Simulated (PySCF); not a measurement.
An EPR property job and its printed output. Input:

```
{"job": {"kind": "epr", "basis": "pcH-1"}, "charge": 0, "multiplicity": 2}
C     -2.631050     0.163083     0.573994
C     -1.338352    -0.081288     0.381760
C     -0.129073    -0.272273     0.210401
C      1.198243    -0.557863     0.003986
F      1.536990    -1.823058    -0.332501
C      2.206871     0.344796     0.111094
F      2.008900     1.615382     0.436274
F      3.489130     0.088150    -0.084874
H     -3.360456    -0.619481     0.464429
H     -2.972320     1.147207     0.841675
```

Computed, not measured: PySCF, UKS B3LYP, pcH-1 on C F H, non-relativistic, mean-field spin-orbit, GIAO. Isolated species at its GFN2-xTB geometry, gas phase. A GFN2-xTB geometry isn't a minimum of the functional, and hyperfine couplings can be far from their values at a DFT geometry.

Output of the driver script. Atoms in this output count from 0.

```
UKS, coarse grid
  cycle   1  E = -490.96507119  |g| = 6.50e-01
  cycle   2  E = -490.28239032  |g| = 1.38e+00
  cycle   3  E = -491.11170143  |g| = 2.16e-01
  cycle   4  E = -491.12512096  |g| = 1.57e-01
  cycle   5  E = -491.13874200  |g| = 4.10e-02
  cycle   6  E = -491.13963394  |g| = 1.59e-02
  cycle   7  E = -491.13988530  |g| = 7.98e-03
  cycle   8  E = -491.13997369  |g| = 3.26e-03
  cycle   9  E = -491.13998562  |g| = 1.40e-03
  cycle  10  E = -491.13998694  |g| = 7.21e-04
UKS, final grid
  cycle   1  E = -491.13995892  |g| = 9.09e-04
  cycle   2  E = -491.13995867  |g| = 1.43e-03
  cycle   3  E = -491.13995939  |g| = 1.96e-04
  cycle   4  E = -491.13995943  |g| = 1.61e-04
  cycle   5  E = -491.13995947  |g| = 8.39e-05
  cycle   6  E = -491.13995948  |g| = 2.14e-05
E = -491.13995948 Eh   <S^2> = 0.7888 (exact 0.7500)
g shifts (ppm)      1          2          3
  rmc          -178       -178       -178
  gc              3         36         46
  oz_so        -101       1473       1562
  total        -275       1331       1430
hyperfine (MHz)  atom isotope    a_iso     a_fc   dipolar eigenvalues
    0   13C      50.11      50.11    -47.66    -46.60     94.26
    1   13C     -56.98     -56.98    -21.86      0.20     21.66
    2   13C      44.20      44.20    -40.93    -29.11     70.04
    3   13C     -46.23     -46.23    -25.28     11.34     13.94
    4   19F     -19.43     -19.43    -68.47     21.96     46.51
    5   13C      45.74      45.74    -38.20    -36.89     75.08
    6   19F      57.72      57.72   -100.65    -76.85    177.50
    7   19F      64.60      64.60   -111.96    -92.34    204.30
    8    1H     -42.39     -42.39    -22.04     -0.58     22.63
    9    1H     -42.58     -42.58    -21.74     -0.64     22.38
```

|g| in the SCF lines is the orbital gradient. In the g block, columns 1 to 3 are the principal axes in rising order; rmc is the relativistic mass correction, gc the gauge correction and oz_so the orbital-Zeeman/spin–orbit term. a_fc is the Fermi-contact part of a_iso, here all of it, since this run has no spin–orbit term in the hyperfine coupling.

(1) What does the output say about convergence, stability and spin contamination?

(2) What are the principal g values and g_iso?

(3) Which couplings shape the isotropic spectrum at natural abundance (0.05 mT or more)? Keep the log's numbering.

(4) What are the principal values of the full tensor of atom 6 (19F)?

## Answers

(1) The SCF converged after 16 cycles in all, 10 of them on the coarse grid; no stability test was run. The unrestricted determinant has ⟨S²⟩ = 0.7888 (exact 0.7500), 5.2 % above the value of a pure doublet state.

(2) Adding the total shifts to 2.002319 gives 2.00204, 2.00365, 2.00375; their mean shift is 828 ppm, so g_iso = 2.00315.

(3) atom 7 (19F, I = 1/2): 64.6 MHz = 2.30 mT in magnitude, a 1:1 doublet; atom 6 (19F, I = 1/2): 57.7 MHz = 2.06 mT in magnitude, a 1:1 doublet; atom 9 (1H, I = 1/2): -42.6 MHz = 1.52 mT in magnitude, a 1:1 doublet; atom 8 (1H, I = 1/2): -42.4 MHz = 1.51 mT in magnitude, a 1:1 doublet; atom 4 (19F, I = 1/2): -19.4 MHz = 0.69 mT in magnitude, a 1:1 doublet. Together 32 lines to first order. H9 and H10 aren't averaged: C1 is flat or nearly so (angle sum 360°), and its turn about the short C1–C2 bond (1.33 Å) is taken as slow.

(4) a_iso plus each dipolar eigenvalue: -42.93, -19.13, 235.22 MHz.

The species is `[CH2]C#CC(F)=C(F)F` [radical]. The run used 220 basis functions and 5 iterations of the response equations. 

Time: 32 s of wall time (grids of density and orbitals included); peak memory 0.81 GiB. Hardware: an Arm Neoverse V2 with one thread, no GPU (shared host).
Labels such as C1 count atoms from 1, the log's own numbers from 0.
